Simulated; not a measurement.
Pd, 46 electrons, occupied as [Kr] 4d10 (the NIST ground configuration). Method: scalar-relativistic Kohn-Sham, BLYP, spin-polarised, spherical densities, point nucleus; computed with a radial shooting solver on a logarithmic mesh with Libxc functionals.

Radial electron density D(r) = 4 pi r^2 rho(r):

```
   r/bohr * D(r) (the largest magnitude, 74, reaches the edge; | marks zero)
 0.001435 | *
 0.001644 | *
 0.001883 |  *
 0.002158 |  *
 0.002472 |   *
 0.002832 |    *
 0.003271 |     *
 0.003747 |       *
 0.004293 |         *
 0.004919 |           *
 0.005635 |              *
 0.006456 |                *
 0.007397 |                    *
 0.008475 |                       *
 0.009709 |                           *
  0.01112 |                               *
  0.01274 |                                  *
   0.0146 |                                      *
  0.01673 |                                        *
  0.01916 |                                          *
  0.02196 |                                           *
  0.02516 |                                          *
  0.02905 |                                         *
  0.03328 |                                       *
  0.03813 |                                     *
  0.04369 |                                    *
  0.05005 |                                     *
  0.05734 |                                        *
   0.0657 |                                            *
  0.07527 |                                                 *
  0.08624 |                                                    *
   0.0988 |                                                      *
   0.1132 |                                                    *
   0.1297 |                                                *
   0.1486 |                                          *
   0.1702 |                                     *
    0.195 |                                   *
   0.2234 |                                     *
    0.258 |                                         *
   0.2956 |                                           *
   0.3387 |                                         *
    0.388 |                                  *
   0.4446 |                         *
   0.5093 |                 *
   0.5835 |            *
   0.6685 |           *
   0.7659 |           *
   0.8775 |            *
    1.005 |           *
    1.152 |          *
     1.32 |       *
    1.512 |     *
    1.732 |   *
    1.984 |  *
    2.292 | *
    2.626 |*
    3.008 |*
    3.446 *
    3.948 *
    4.524 *
    5.183 *
    5.938 *
```

D(r) has 4 maxima, at r = 0.0223, 0.0988, 0.298, 0.906 bohr, and minima at 0.0444, 0.193, 0.679 bohr, inside which lie 2.02, 11.13, 29.07 electrons.

Cost: the calculation behind this took 0.2 s of wall time on one thread (processor not recorded).
